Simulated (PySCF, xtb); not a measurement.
**C2BO−: where a starting geometry ends**

The starting geometry of this gas-phase singlet has its atoms placed at random.

```xyz
4

C     0.3850    0.7081   -1.0411
C    -0.7069   -0.4980   -1.1081
B    -1.1369   -1.0297    0.9431
O    -0.6833   -1.6282   -0.4135
```

Question: Guess where an optimisation with r2SCAN-D4/def2-SVPD ends from this start.

Answer: It ends as a structure given below by its coordinates. Distances that change by over a tenth: C1–C2 (1.63 → 1.27 Å), B3–O4 (1.55 → 1.34 Å). Contacts that close: C2–B3 (2.16 → 1.70 Å).

The energy falls by 3.73 eV over 19 steps:

```csv
step,E − E(last) (eV)
1,3.731
3,1.179
5,0.190
7,0.055
9,0.027
11,0.013
13,0.001
15,0.000
17,0.000
19,0.000
```

Final geometry (Å):

```xyz
4

C     0.1846    0.5820   -1.2204
C    -0.3866   -0.3417   -0.5605
B    -1.1093   -0.9905    0.8313
O    -0.9501   -1.6460   -0.3263
```

From the same start GFN2-xTB reaches the same bonding as this run.

From so rough a start the end depends on the optimiser's path, so another program may land elsewhere. The end wasn't checked by frequencies. Run with PySCF 2.14.0, 71 s on 2 threads of Intel(R) Xeon(R) CPU @ 2.60GHz (Ice Lake) (shared host).
